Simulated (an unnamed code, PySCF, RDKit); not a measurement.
Proton-shift isomers of O=C1CC=CC1. Gas-phase values, no solvent. One relaxed conformer stands for each flexible species; it need not be the lowest. Strings in code marks are SMILES.

Quantity: electronic energy of isomers of C5H6O relative to `O=C1C=CCC1`, in kcal/mol. The restricted reference of `OC1=CC=CC1` is unstable towards unrestricted orbitals. Force-field values (RDKit) are differences of steric energies, which aren't made for comparing isomers with other bonds.

Level 1: frozen-core MP2/cc-pVTZ // B3LYP-D3(BJ)/def2-TZVP (unnamed code)
Level 2: PBE/6-31G* // B3LYP-D3(BJ)/def2-TZVP (PySCF)
Level 3: HF/cc-pVTZ // B3LYP-D3(BJ)/def2-TZVP (unnamed code)
Level 4: UFF, relaxed from the DFT geometry (RDKit)

```tsv
species	level 1	level 2	level 3	level 4
`O=C1CC=CC1`	4.73	5.59	4.29	-3.50
`OC1=CC=CC1` (H–O–C–C torsion 180°)	14.3	20.4	20.4	4.24
```
